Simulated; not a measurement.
Ac LXXX, 10 electrons, occupied as [Ne].

Calculated with a radial shooting solver on a logarithmic mesh with Libxc functionals: scalar-relativistic Kohn-Sham, exchange-only PBE, spin-polarised, spherical densities, point nucleus.

Energy parts (eV):
total: -456294.86
kinetic: 558939.69
electron-nucleus: -1038161.51
Hartree: 27645.71
exchange: -4718.74

Orbitals (lengths in bohr, moments of r in powers of bohr):
| orbital | occ. | eigenvalue (eV) | <r> | <r^2> |
|---|---|---|---|---|
| 1s | 2 | -115125.7 | 0.01430 | 0.0002861 |
| 2s | 2 | -27320.80 | 0.05934 | 0.004179 |
| 2p | 6 | -24187.46 | 0.05461 | 0.003640 |
| 3s | 0 | -11315.89 | 0.1426 | 0.02323 |
| 3p | 0 | -10406.65 | 0.1425 | 0.02352 |
| 3d | 0 | -9812.848 | 0.1262 | 0.01829 |

The highest occupied level is 2p at -24187 eV. Summed over all electrons, <r^2> = 0.03077 bohr^2, which gives a Langevin (diamagnetic) susceptibility term of -0.0244 x 10^-6 cm^3/mol.

Run time: the run behind this needed 0.11 s (wall time) on one thread (processor not recorded).
